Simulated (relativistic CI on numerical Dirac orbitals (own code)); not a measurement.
Radial Dirac CI calculation of Mt.

Command:

```sh
python run_levels.py task.json out
```

Input:

```
atom Mt  Z=109  charge=0  electrons=109
nucleus A=277  rms_radius_fm=6.0196
hamiltonian dirac-coulomb  breit=on  qed=on  c_scale=1
orbitals kli  potential=per-configuration
slater_scale 1
correlation none
mixing on
grid step=0.0125 r_max=323.6
scf mixing=0.4 start=green max_iterations=150 tolerance=2e-08 node_fill=0.05
configurations
  [Rn] 5f14 6d7 7s2
  [Rn] 5f14 6d8 7s
  [Rn] 5f14 6d9
  [Rn] 5f14 6d7 7s 7p
  [Rn] 5f14 6d7 7p2
end
```

Output:

```
SCF 1: [Rn] 5f14 6d7 7s2
 iter      energy (Ha)   residual   last orbital (Ha)
    1    -43892.914527   2.67e+00     -0.68682
    2    -43920.939656   1.22e+00     -0.36211
    3    -43924.469415   6.00e-01     -0.40688
    4    -43925.569729   6.47e-02     -0.45313
    5    -43925.588619   1.03e-02     -0.44978
    6    -43925.592537   5.09e-03     -0.45317
    7    -43925.593240   7.83e-04     -0.45407
    8    -43925.593306   3.64e-04     -0.45403
    9    -43925.593276   7.09e-05     -0.45397
   10    -43925.593267   1.25e-06     -0.45399
   11    -43925.593267   7.66e-07     -0.45399
   12    -43925.593267   1.55e-08     -0.45399
SCF 2: [Rn] 5f14 6d8 7s
 iter      energy (Ha)   residual   last orbital (Ha)
    1    -43892.088385   2.67e+00     -0.68682
    2    -43920.863191   1.21e+00     -0.35020
    3    -43924.366359   6.05e-01     -0.38729
    4    -43925.482847   6.77e-02     -0.41920
    5    -43925.505211   9.19e-03     -0.41576
    6    -43925.509467   6.66e-03     -0.41995
    7    -43925.508950   7.87e-04     -0.41908
    8    -43925.509075   3.57e-04     -0.41896
    9    -43925.509036   4.70e-05     -0.41887
   10    -43925.509041   2.07e-06     -0.41890
   11    -43925.509041   5.00e-07     -0.41890
   12    -43925.509041   1.49e-08     -0.41890
SCF 3: [Rn] 5f14 6d9
 iter      energy (Ha)   residual   last orbital (Ha)
    1    -43891.179829   2.68e+00     -0.90433
    2    -43920.751817   1.21e+00     -0.22123
    3    -43924.250608   6.04e-01     -0.24677
    4    -43925.360432   6.50e-02     -0.26346
    5    -43925.383252   9.25e-03     -0.25453
    6    -43925.387983   1.41e-02     -0.26482
    7    -43925.387542   8.44e-03     -0.26271
    8    -43925.386651   7.10e-04     -0.25893
    9    -43925.386688   4.83e-04     -0.25904
   10    -43925.386752   3.46e-06     -0.25924
   11    -43925.386752   1.48e-06     -0.25924
   12    -43925.386752   3.87e-07     -0.25924
   13    -43925.386752   7.03e-09     -0.25924
SCF 4: [Rn] 5f14 6d7 7s 7p
 iter      energy (Ha)   residual   last orbital (Ha)
    1    -43893.073168   2.66e+00     -0.19976
    2    -43920.716566   1.22e+00     -0.12483
    3    -43924.296792   5.90e-01     -0.13269
    4    -43925.355122   7.08e-02     -0.13796
    5    -43925.376165   9.79e-03     -0.13400
    6    -43925.382308   1.50e-02     -0.13562
    7    -43925.379886   3.06e-03     -0.13441
    8    -43925.380499   5.41e-05     -0.13445
    9    -43925.380567   2.17e-04     -0.13444
   10    -43925.380529   4.34e-06     -0.13444
   11    -43925.380529   7.19e-07     -0.13443
   12    -43925.380529   2.65e-08     -0.13443
   13    -43925.380529   2.18e-08     -0.13443
   14    -43925.380529   6.77e-10     -0.13443
SCF 5: [Rn] 5f14 6d7 7p2
 iter      energy (Ha)   residual   last orbital (Ha)
    1    -43893.144434   2.66e+00     -0.19976
    2    -43920.425166   1.22e+00     -0.12993
    3    -43924.021188   5.89e-01     -0.14477
    4    -43925.073737   7.78e-02     -0.15411
    5    -43925.097206   1.01e-02     -0.14984
    6    -43925.102477   7.76e-03     -0.15107
    7    -43925.100789   4.22e-03     -0.15020
    8    -43925.101712   7.78e-04     -0.15045
    9    -43925.101631   9.80e-05     -0.15040
   10    -43925.101611   1.93e-06     -0.15041
   11    -43925.101611   4.88e-07     -0.15041
   12    -43925.101611   1.83e-08     -0.15041
orbital energies (Ha): 5f5/2 -2.0631  5f7/2 -1.8856  6s -4.2283  6p1/2 -2.9827  6p3/2 -1.7607  6d3/2 -0.4242  6d5/2 -0.3439  7s -0.4540
configuration averages (Ha): Dirac-Coulomb, Breit, QED
  6d7 7s2                     -43925.593267   71.483162   51.392428
  6d8 7s                      -43925.509041   71.482068   51.390596
  6d9                         -43925.386752   71.481051   51.388899
  6d7 7s 7p                   -43925.380529   71.482762   51.391034
  6d7 7p2                     -43925.101611   71.482360   51.389498
levels: no., configuration, term, J, E (cm-1), weight
   1 6d7 7s2                4F   9/2              0.0  0.74
   2 6d7 7s2                2P   3/2           5072.5  0.47
   3 6d7 7s2                2D   5/2           8847.4  0.41
   4 6d7 7s2                4F   7/2          11341.2  0.90
   5 6d7 7s2                4F   3/2          16520.0  0.46
   6 6d7 7s2                2G   9/2          17805.9  0.46
   7 6d7 7s2                2P   1/2          18042.0  0.55
   8 6d7 7s2                4P   5/2          18963.0  0.66
   9 6d7 7s 7p              6D*  9/2          22001.5  0.47
  10 6d7 7s2                2G   7/2          23936.2  0.65
  11 6d8 7s                 4F   9/2          24006.3  0.93
  12 6d7 7s2                2H   11/2         24206.5  0.97
  13 6d7 7s2                4F   5/2          26710.4  0.30
  14 6d7 7s 7p              6F*  11/2         27842.7  0.49
lowest total energy -43802.849300 Ha
end: converged
```

With so few configurations and no correlation, terms lie too far apart (by 10 to 50 % or more near neutrality), their order can be wrong, and levels of other configurations are missing. Terms and fine structure of an open d or f shell near neutrality can be off by tens of per cent either way.

Run time about 1 s of CPU on one thread of Neoverse-V1 (shared host).
